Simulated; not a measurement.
`N[CH](F)[InH2]` + `CON` → `[NH2][InH2]` + `COC(N)F`  (formal exchange of groups at the In–C bond)

Isolated molecules relaxed with PBE0-D4/def2-TZVP; ΔE leaves out vibrations. CBS: MP2 limit from def2 TZ/QZ plus the TZ coupled-cluster correction, frozen cores. This one scheme is used for every species. DFT in def2-TZVPP. B3LYP here is the variant with VWN-RPA as its local correlation; programs differ in this. Elements past krypton have def2 core potentials. For In outer-core shells are correlated without core-valence functions, which leaves a few kJ/mol of doubt a bond. One conformer a species, not always the lowest.

| level | ΔE (eV) |
| --- | --- |
| B3LYP-D4 | -2.55 |
| MP2/def2-SVP | -2.84 |

**Question.** What does CCSD(T)/CBS give? (Best estimate.)

**Answer.** The program gave: -2.71 eV. The listed levels differ from it by 0.16, -0.13 eV.

Largest T1 diagnostic among the species: 0.016.

Leaving LDA and LC-ωPBE aside and taking each functional with its dispersion term where it has one, the values, not all of them listed here, spread over 0.37 eV, from PBE-QIDH to revPBE-D4. LDA lies −0.22 eV from PBE without D4. In def2-TZVPP, CCSD(T) changes the Hartree–Fock value by +0.17 eV (the triples alone add +0.02 eV) and MP2 changes it by +0.04 eV.

CCSD(T)/CBS has its own doubt, a few kJ/mol and more with outer-core shells, so smaller differences from it don't rank the levels.

Wall-clock times of runs on species here (6 to 11 atoms): revPBE-D4/def2-TZVPP single point (4 runs), 1 to 1.7 s each; PBE0-D4/def2-TZVP vibrational analysis (4 runs), 35 s to 1.8 min each. They ran on 2 to 4 threads of AMD EPYC 7R13 or Arm Neoverse V1 (where recorded). Some hosts were shared, so the times are rough. The program was a development build.
